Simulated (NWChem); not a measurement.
|  | SMILES | formula | geometry optimised at |
|---|---|---|---|
| A | O1C[Si@H](C1=O)F | C2H3FO2Si | PBE0/def2-SVP |
| B | C[Si@H](C=O)O | C2H6O2Si | PBE0/def2-SVP |
| C | CO[Si]OC | C2H6O2Si, singlet | PBE0/def2-SVP |
| D | C=C1O[SiH](F)O1 | C2H3FO2Si | PBE0/def2-SVP |

Question: Rank by solvation free energy in water, lowest first, as NWChem gives it at PBE0/def2-SVP with SMD on gas-phase geometries. Flexible species stand in one conformer each, which need not be the lowest.

Answer: A (-4.1 kcal/mol), B (-3.1 kcal/mol), D (-1.9 kcal/mol), C (-1.1 kcal/mol)
